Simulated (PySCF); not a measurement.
Isomers of C2H10FNSi2.

All values: CAM-B3LYP/def2-SVPD (PySCF) at GFN2-xTB geometries, gas phase, one conformer each. Core orbitals are frozen in the response; Δα² is half the sum of the squared differences of the principal polarisabilities.

(1) Rank by HOMO–LUMO gap, highest first.
A. `[CH3:1][NH:2][Si@@:3]([CH3:4])([F:5])[SiH3:6]` with C1–N2–Si3–C4 -38°
B. `[CH3:1][NH:2][Si@H:3]([CH3:4])[SiH2:5][F:6]` with C1–N2–Si3–C4 177°, N2–Si3–Si5–F6 179°
C. `[NH2:1][CH2:2][CH2:3][SiH2:4][SiH2:5][F:6]` with H–N1–C2–C3 174° and -66°, N1–C2–C3–Si4 -57°, C2–C3–Si4–Si5 34°, C3–Si4–Si5–F6 174°
D. `[CH3:1][Si@H:2]([CH2:3][F:4])[SiH2:5][NH2:6]` with C1–Si2–C3–F4 -72°, C1–Si2–Si5–N6 -68°, Si2–Si5–N6–H -49° and 173°
E. `[CH3:1][Si@@:2]([NH2:3])([SiH3:4])[CH2:5][F:6]` with C1–Si2–N3–H -74° and 68°, C1–Si2–C5–F6 64°
F. `[CH3:1][SiH2:2][CH2:3][Si@H:4]([NH2:5])[F:6]` with C1–Si2–C3–Si4 65°, Si2–C3–Si4–N5 61°, C3–Si4–N5–H 54° and -165°

(2) Rank by polarisability anisotropy Δα, highest first.
A. `[CH3:1][C@@H:2]([SiH3:3])[NH:4][SiH2:5][F:6]` with C1–C2–N4–Si5 128°, C2–N4–Si5–F6 -177°
B. `[CH3:1][CH2:2][N:3]([SiH3:4])[SiH2:5][F:6]` with C1–C2–N3–Si4 -81°, C2–N3–Si5–F6 166°
C. `[CH3:1][NH:2][Si@H:3]([CH3:4])[SiH2:5][F:6]` with C1–N2–Si3–C4 177°, N2–Si3–Si5–F6 179°
D. `[NH2:1][SiH2:2][C@@H:3]([F:4])[CH2:5][SiH3:6]` with H–N1–Si2–C3 178° and -43°, N1–Si2–C3–F4 59°, Si2–C3–C5–Si6 -177°
E. `[CH3:1][N:2]([CH3:3])[Si@H:4]([F:5])[SiH3:6]` with C1–N2–Si4–F5 164°

Results:

(1) F (10.18 eV), C (9.84 eV), A (9.59 eV), E (9.43 eV), D (9.31 eV), B (8.52 eV).

(2) D (3.91 Å³), E (3.52 Å³), A (2.72 Å³), C (2.22 Å³), B (1.71 Å³).

All values together:

```csv
SMILES,μ (D),HOMO (eV),LUMO (eV),α (Å³),Δα (Å³)
CCN([SiH3])[SiH2]F,2.32,-8.50,0.96,12.05,1.71
CN[Si@H](C)[SiH2]F,2.95,-8.22,0.30,12.76,2.22
CN([SiH3])[Si@H](C)F,1.57,-8.61,1.10,12.09,2.62
C[Si@@](N)([SiH3])CF,1.17,-8.66,0.77,13.28,2.22
NCC[SiH2][SiH2]F,5.14,-9.05,0.79,12.99,2.69
CN[C@H]([SiH3])[SiH2]F,0.97,-7.77,0.79,12.71,2.62
N[SiH2][C@@H](F)C[SiH3],1.55,-8.92,0.98,12.93,3.91
C[Si@H](CF)[SiH2]N,2.31,-8.74,0.57,13.20,2.42
CN(C)[Si@H](F)[SiH3],2.08,-7.97,0.66,12.96,3.52
CN[Si@@](C)(F)[SiH3],1.98,-8.60,0.99,12.89,3.49
C[C@@H]([SiH3])N[SiH2]F,2.08,-8.09,0.80,12.54,2.72
C[SiH2]C[Si@H](N)F,1.99,-9.13,1.04,12.37,2.16
```

Conformers: `[CH3:1][CH2:2][N:3]([SiH3:4])[SiH2:5][F:6]` with C1–C2–N3–Si4 -81°, C2–N3–Si5–F6 166°; `[CH3:1][NH:2][Si@H:3]([CH3:4])[SiH2:5][F:6]` with C1–N2–Si3–C4 177°, N2–Si3–Si5–F6 179°; `[CH3:1][N:2]([SiH3:3])[Si@H:4]([CH3:5])[F:6]` with C1–N2–Si4–C5 177°; `[CH3:1][Si@@:2]([NH2:3])([SiH3:4])[CH2:5][F:6]` with C1–Si2–N3–H -74° and 68°, C1–Si2–C5–F6 64°; `[NH2:1][CH2:2][CH2:3][SiH2:4][SiH2:5][F:6]` with H–N1–C2–C3 174° and -66°, N1–C2–C3–Si4 -57°, C2–C3–Si4–Si5 34°, C3–Si4–Si5–F6 174°; `[CH3:1][NH:2][C@H:3]([SiH3:4])[SiH2:5][F:6]` with C1–N2–C3–Si4 -164°, N2–C3–Si5–F6 -74°; `[NH2:1][SiH2:2][C@@H:3]([F:4])[CH2:5][SiH3:6]` with H–N1–Si2–C3 178° and -43°, N1–Si2–C3–F4 59°, Si2–C3–C5–Si6 -177°; `[CH3:1][Si@H:2]([CH2:3][F:4])[SiH2:5][NH2:6]` with C1–Si2–C3–F4 -72°, C1–Si2–Si5–N6 -68°, Si2–Si5–N6–H -49° and 173°; `[CH3:1][N:2]([CH3:3])[Si@H:4]([F:5])[SiH3:6]` with C1–N2–Si4–F5 164°; `[CH3:1][NH:2][Si@@:3]([CH3:4])([F:5])[SiH3:6]` with C1–N2–Si3–C4 -38°; `[CH3:1][C@@H:2]([SiH3:3])[NH:4][SiH2:5][F:6]` with C1–C2–N4–Si5 128°, C2–N4–Si5–F6 -177°; `[CH3:1][SiH2:2][CH2:3][Si@H:4]([NH2:5])[F:6]` with C1–Si2–C3–Si4 65°, Si2–C3–Si4–N5 61°, C3–Si4–N5–H 54° and -165°.

Cost: 12 timed runs behind this (TDDFT CAM-B3LYP/def2-SVPD; inputs of 16 atoms) took 41 to 81 s of wall time each (median 64 s), on one thread of Arm Neoverse N1 or Arm Neoverse V1. The hosts were shared with other jobs.
